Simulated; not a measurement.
Electron density at the nucleus (e/bohr^3) across the periodic table, ions of charge +1 in their NIST ground configurations, period by period with the f blocks last; some elements are not shown. Calculated with a radial shooting solver on a logarithmic mesh with Libxc functionals: scalar-relativistic Kohn-Sham, r2SCAN, spin-unpolarised, spherical densities, finite nucleus; meta-GGA in the generalised Kohn-Sham scheme; Fermi nuclear charge, rms radius of each element as measured or else 0.836 A^(1/3) + 0.57 fm.

Li 13.9  Be 35.5  B 73.8  C 131  N 213  O 323  F 467  Ne 650
Mg 1.16e+03  Al 1.5e+03  Si 1.91e+03  P 2.39e+03  S 2.95e+03  Cl 3.6e+03  Ar 4.35e+03
K 5.21e+03  Ca 6.18e+03  Sc 7.29e+03  Ti 8.53e+03  V 9.93e+03  Cr 1.15e+04  Mn 1.32e+04  Fe 1.52e+04  Co 1.73e+04  Ni 1.98e+04  Cu 2.24e+04  Zn 2.53e+04  Ga 2.85e+04  Ge 3.21e+04  As 3.6e+04  Se 4.03e+04  Br 4.5e+04  Kr 5.01e+04
Rb 5.58e+04  Sr 6.19e+04  Zr 7.6e+04  Nb 8.4e+04  Mo 9.26e+04  Tc 1.02e+05  Ru 1.12e+05  Rh 1.24e+05  Pd 1.36e+05  Ag 1.49e+05  Cd 1.64e+05  In 1.79e+05  Sn 1.96e+05  Sb 2.15e+05  Te 2.35e+05  I 2.57e+05  Xe 2.81e+05
Cs 3.06e+05  Ba 3.34e+05  Lu 1.18e+06  Hf 1.28e+06  Ta 1.39e+06  W 1.52e+06  Re 1.65e+06  Os 1.79e+06  Ir 1.95e+06  Pt 2.12e+06  Au 2.3e+06  Hg 2.5e+06  Tl 2.72e+06  Pb 2.95e+06  Bi 3.21e+06  Po 3.49e+06  At 3.81e+06  Rn 4.09e+06
Fr 4.46e+06  Ra 4.85e+06  Lr 1.78e+07  Rf 1.95e+07  Db 2.14e+07  Sg 2.34e+07  Bh 2.57e+07  Hs 2.82e+07
La 3.65e+05  Ce 3.98e+05  Pr 4.33e+05  Nd 4.72e+05  Pm 5.14e+05  Sm 5.57e+05  Eu 6.05e+05  Gd 6.58e+05  Tb 7.2e+05  Dy 7.77e+05  Ho 8.47e+05  Er 9.19e+05  Tm 1e+06  Yb 1.08e+06
Ac 5.31e+06  Th 5.73e+06  Pa 6.3e+06  U 6.76e+06  Np 7.46e+06  Pu 8.02e+06  Am 8.75e+06  Cm 9.65e+06  Bk 1.05e+07  Cf 1.15e+07  Es 1.26e+07  Fm 1.37e+07  Md 1.5e+07  No 1.64e+07

Time and hardware: 104 timed runs behind this needed 0.1 to 7.2 s of wall time each (median 0.25 s), on one thread (processor not recorded).
